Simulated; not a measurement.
Species: the dubnium ion Db2+. Configuration: [Rn] 5f14 6d1 7s1 7p1 (not the ground configuration). All-electron calculation, Dirac Kohn-Sham, PBEsol, spin-unpolarised, spherical densities, finite nucleus; open shells fill j = l - 1/2 first; Fermi nuclear charge, rms radius 5.96 fm (estimated from 0.836 A^(1/3) + 0.57 fm). Program: a radial shooting solver on a logarithmic mesh with Libxc functionals.

Normalised radial functions P(r) = r R(r) (large component), r in bohr:

| r | 6p3/2 | 5f7/2 |
|---|---|---|
| 0.001064 | 0.0024 | 0.0000 |
| 0.001719 | 0.0056 | 0.0000 |
| 0.002801 | 0.0129 | 0.0000 |
| 0.004527 | 0.0285 | 0.0000 |
| 0.007315 | 0.0593 | 0.0001 |
| 0.01182 | 0.1109 | 0.0005 |
| 0.01911 | 0.1724 | 0.0030 |
| 0.03088 | 0.1816 | 0.0149 |
| 0.0499 | 0.0299 | 0.0633 |
| 0.08129 | -0.2296 | 0.2156 |
| 0.1314 | -0.1122 | 0.4947 |
| 0.2123 | 0.3421 | 0.6032 |
| 0.3431 | -0.0684 | -0.0118 |
| 0.5544 | -0.4750 | -0.9591 |
| 0.896 | 0.5300 | -1.0622 |
| 1.448 | 0.9521 | -0.5289 |
| 2.359 | 0.3788 | -0.1298 |
| 3.812 | 0.0423 | -0.0132 |
| 6.161 | 0.0008 | -0.0003 |
| 9.956 | 0.0000 | 0.0000 |

6p3/2: eigenvalue -51.854 eV, 4 radial nodes at r = 0.0528, 0.147, 0.330, 0.723 bohr, <r> = 1.47 bohr, 90 % of the charge inside 2.11 bohr. 5f7/2: eigenvalue -41.813 eV, 1 radial node at r = 0.341 bohr, <r> = 0.911 bohr, 90 % of the charge inside 1.42 bohr.

The calculation behind this needed 0.23 s of wall time on one thread of Arm Neoverse V2. The host was shared with other jobs, which can slow a run.
